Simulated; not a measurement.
Ti V, 18 electrons, occupied as [Ne] 3s2 3p5.75 4p0.25 (fractional occupations, a model configuration).

Method: scalar-relativistic Kohn-Sham, BLYP, spin-polarised, spherical densities, point nucleus; open shells are filled with parallel spins first; computed with a radial shooting solver on a logarithmic mesh with Libxc functionals.

Energy parts (eV):
part                      energy
total                 -23128.187
kinetic                23327.244
electron-nucleus      -53963.830
Hartree                 8613.308
exchange-correlation   -1104.909

Orbitals (lengths in bohr, moments of r in powers of bohr; r(90%) holds 90 % of the orbital's charge):
[
 {"orbital": "1s up", "occ.": "1", "eigenvalue (eV)": "-4928.671", "r(90%)": "0.124"},
 {"orbital": "1s down", "occ.": "1", "eigenvalue (eV)": "-4928.552", "r(90%)": "0.124"},
 {"orbital": "2s up", "occ.": "1", "eigenvalue (eV)": "-595.9508", "r(90%)": "0.505"},
 {"orbital": "2s down", "occ.": "1", "eigenvalue (eV)": "-595.8563", "r(90%)": "0.505"},
 {"orbital": "2p up", "occ.": "3", "eigenvalue (eV)": "-503.4209", "r(90%)": "0.477"},
 {"orbital": "2p down", "occ.": "3", "eigenvalue (eV)": "-503.2825", "r(90%)": "0.477"},
 {"orbital": "3s up", "occ.": "1", "eigenvalue (eV)": "-116.3178", "r(90%)": "1.44"},
 {"orbital": "3s down", "occ.": "1", "eigenvalue (eV)": "-115.8601", "r(90%)": "1.44"},
 {"orbital": "3p up", "occ.": "3", "eigenvalue (eV)": "-91.7914", "r(90%)": "1.55"},
 {"orbital": "3p down", "occ.": "2.75", "eigenvalue (eV)": "-91.3489", "r(90%)": "1.55"},
 {"orbital": "3d up", "occ.": "0", "eigenvalue (eV)": "-54.5932", "r(90%)": "1.83"},
 {"orbital": "3d down", "occ.": "0", "eigenvalue (eV)": "-54.2099", "r(90%)": "1.84"},
 {"orbital": "4s up", "occ.": "0", "eigenvalue (eV)": "-38.9217", "r(90%)": "3.40"},
 {"orbital": "4s down", "occ.": "0", "eigenvalue (eV)": "-38.7459", "r(90%)": "3.39"},
 {"orbital": "4p up", "occ.": "0.25", "eigenvalue (eV)": "-32.4278", "r(90%)": "3.76"}
]

The highest occupied level is 4p up at -32.428 eV. The configuration is held as typed, so some empty levels lie below it. The density falls to 0.001 e/bohr^3 at r = 2.99 bohr. Spin moment in Bohr magnetons: 0.5.

The run behind this took 0.1 s (wall time) on one thread (processor not recorded).
